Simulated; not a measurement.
The numbers below are computed, except where a source is named.
Polarisability of the lawrencium ion Lr2+, [Rn] 5f14 7s1, at imaginary frequency. Code: a radial shooting solver on a logarithmic mesh with Libxc functionals. Model: scalar-relativistic Kohn-Sham, PBE, spin-unpolarised, spherical densities, finite nucleus; Fermi nuclear charge, rms radius 5.95 fm (estimated from 0.836 A^(1/3) + 0.57 fm). Response by self-consistent Sternheimer equations with the Hartree and adiabatic LDA kernel, the relativistic mass of each level held fixed and spin-orbit coupling left out.

w (hartree)  alpha1(iw) (bohr^3)  alpha2(iw) (bohr^5)
0.00266                    23.71                304.3
0.0143                     23.66                300.4
0.0360                     23.36                280.9
0.0697                     22.43                235.6
0.118                      20.46                177.1
0.186                      17.32                127.4
0.280                      13.60                91.79
0.413                      10.17                65.36
0.605                      7.474                44.59
0.892                      5.436                28.73
1.35                       3.803                17.39
2.12                       2.425                9.639
3.59                       1.313                4.553
6.94                      0.5300                1.601
17.5                      0.1210               0.3137

Static values: alpha1 = 23.72 bohr^3 (3.514 angstrom^3; uncoupled 38.31), alpha2 = 304.4 bohr^5, alpha3 = 1792 bohr^7. C6 = 168.2, C8 = 6676, triple-dipole C9 = 2549 atomic units. One-pole (London) frequency 4 C6 / (3 alpha1^2) = 0.399 hartree, against 0.670 for minus the highest occupied eigenvalue.

The run behind this took 1.2 s of wall time on one thread (processor not recorded).
